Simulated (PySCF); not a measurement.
# Unknown compound

The spectra below were simulated for a compound C₈H₅NO.

¹H NMR (500 MHz, computed): δ 10.23 (s, 1H), 8.82 (s, 1H), 8.16 (d, 1H), 8.06 (m, 1H), 7.97 (m, 1H).

¹³C{¹H} NMR (computed): δ 194.6 (CH), 145.0 (CH), 142.2 (CH), 141.1 (C), 140.1 (CH), 134.9 (CH), 123.5 (C), 119.1 (C).

PySCF calculation with shielding tensors at PBE0/pcSseg-1 (GIAO) and GFN2-xTB geometry; non-relativistic Hamiltonian, isolated molecule, a single conformation.

Chemical shifts δ = σref − σ; ¹H (σ = 31.72 ppm) and ¹³C (σ = 186.93 ppm) vs TMS, all at this level.

Question: Choose the structure that fits.
A. C#CC(=O)c1ccccn1
B. N#Cc1ccccc(=O)c1
C. N#Cc1cccc(C=O)c1

Answer: C. 

- The formula gives 7 degrees of unsaturation (1 ring in the answer).
- 8 carbon signals for 8 carbons: no two carbons are equivalent.
- Carbon types of the structure: 3 × C, 5 × CH, which accounts for all hydrogens.
- δC 194.6: aldehyde carbonyl carbon; the double bond to the heteroatom, with no lone-pair donor beside it, deshields it most.
- δC 141.1, 119.1: substituted aromatic carbon.
- δC 123.5: nitrile carbon; typical of a nitrile.
- δH 10.23: hydrogen on an aldehyde carbonyl carbon; the C=O anisotropy and electron withdrawal place aldehyde protons far downfield.
- δH 8.82, 8.16, 8.06, 7.97: hydrogen on an aromatic CH.

The others: C#CC(=O)c1ccccn1 has carbons computed at 182.9, 159.2, 154.9, 142.6, 132.8, 128.9, 96.0, 85.5; N#Cc1ccccc(=O)c1 has carbons computed at 187.0, 159.8, 157.1, 143.0, 142.4, 140.1, 125.5, 125.2.

Shifts are as computed. Against solution values, carbons near 30 ppm lie about +3 ppm off and those near 130 ppm about +5 ppm. Of 1211 compounds with measured shifts, 218 miss one by over three times the rms of a fit or turn the order of signals round; such compounds aren't used in these exercises. No couplings were computed; multiplicities are counted from neighbouring protons, with m where these are inequivalent, close in shift, in a saturated or five-membered ring or joined by F or P, and br s for small geminal =CH2 splittings.

Run times: 3 timed runs behind this (PBE0/pcSseg-1 NMR shielding; inputs of 15 atoms) needed 32 to 81 s of wall time each, on one thread of Intel Xeon at 2.7 GHz (where recorded). Some hosts were shared with other jobs, which can slow a run.
